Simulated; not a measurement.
The gradient vanishes at this geometry of [HOSi]+ (point group C∞v).

```xyz
3

O      1.5035    -0.0463     0.0278
Si    -0.0022     0.0001    -0.0001
H     -1.5013     0.0461    -0.0278
```
Charge +1, spin multiplicity 1.

Q: A frequency calculation with PBE/def2-TZVP, restricted follows. What does it show?

A: Minimum. Modes (cm⁻¹): 411, 411, 1251, 2134. Another start of this set ends 60.5 kcal/mol lower at this level (bonds 1 H–O, 1 O–Si; C∞v).
